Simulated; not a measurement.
Two isomers of CH5FOSeSi: A = `F[SiH2]OC[SeH]`, B = `OC(F)([SiH3])[SeH]`.

Computed with an electronic-structure code on PBE0-D4/def2-TZVP structures; ΔE is electronic, products minus reactants. CBS: MP2 limit from def2 TZ/QZ plus the TZ coupled-cluster correction, frozen cores. DFT in def2-TZVPP. B3LYP here is the variant with VWN-RPA as its local correlation; programs differ in this. For Se outer-core shells are correlated without core-valence functions, which leaves a few kJ/mol of doubt a bond. Scalar relativity is left out up to krypton. One conformer a species, not always the lowest.

A:

Z-matrix (Å, degrees):
```
Si
O 1 1.635
F 1 1.596 2 109.6
H 1 1.476 2 104.9 3 -116.8
H 1 1.476 2 113.1 3 119.8
C 2 1.392 1 128.1 3 -48.5
Se 6 1.963 2 115.7 1 -45.7
H 6 1.088 2 108.4 1 -167.2
H 6 1.093 2 111.3 1 72.5
H 7 1.469 6 94.6 2 -70.1
```

B:

```xyz
10

O     1.5849   -0.0556   -0.9335
C     0.2989   -0.3565   -0.5472
F     0.1587   -1.7315   -0.4390
Si   -0.2566    0.4434    1.0999
Se   -0.8062    0.2968   -2.0429
H     2.1840   -0.2265   -0.1977
H    -1.6570    0.0517    1.3853
H    -0.1199    1.9132    0.9826
H     0.6492   -0.0622    2.1709
H    -2.0361   -0.2728   -1.4783
```

Which is lower in electronic energy at CCSD(T)/CBS, and by how much? (Estimate.)

Computed: A, by 322.4 kJ/mol.

Give E(B) − E(A) in kJ/mol with HF/def2-TZVPP, ωB97M-V, B3LYP-D4, r2SCAN-D4, CCSD(T)/def2-TZVPP, PBE-D4, CCSD(T)/def2-SVP. (Estimate.)

The program gave: HF/def2-TZVPP 347.5, ωB97M-V 311.4, B3LYP-D4 314.4, r2SCAN-D4 308.4, CCSD(T)/def2-TZVPP 319.2, PBE-D4 285.9, CCSD(T)/def2-SVP 286.3. None reverses the order clearly.

Does the order hold for the free energy at 298.15 K (harmonic terms from PBE0-D4)? (Estimate.)

Computed: Yes: G(B) − G(A) = +312.1 kJ/mol, for one conformer each. Modes under 60 cm⁻¹, often nearly free rotors, make the harmonic entropy too high.

Largest T1 diagnostic: 0.012.

From PBE to PBE0 (25 % exact exchange), in def2-TZVPP and without D4, E(B) − E(A) moves by +15.4 kJ/mol. Leaving LDA and LC-ωPBE aside and taking each functional with its dispersion term where it has one, the values, not all of them listed here, spread over 46.5 kJ/mol, from revPBE-D4 to BHLYP-D4. LDA lies −5.3 kJ/mol from PBE without D4.

Wall times of runs on species here (10 atoms): revPBE-D4/def2-TZVPP single point (2 runs), 2 to 2.4 s each; LC-wPBE/def2-TZVPP single point (2 runs), 2.7 to 3.2 s each; r2SCAN-D4/def2-TZVPP single point (2 runs), 4 to 4.3 s each; B97M-V/def2-TZVPP single point (2 runs), 7 to 7.5 s each; PBE0-D4/def2-TZVP relaxation (2 runs), 42 to 52 s each; CCSD(T)/def2-TZVPP single point (2 runs), 2.6 to 3.1 min each. They ran on 4 threads of Intel Xeon Platinum 8488C or virtual AMD Turin. The hosts were shared, so the times are rough. The program was a development build.
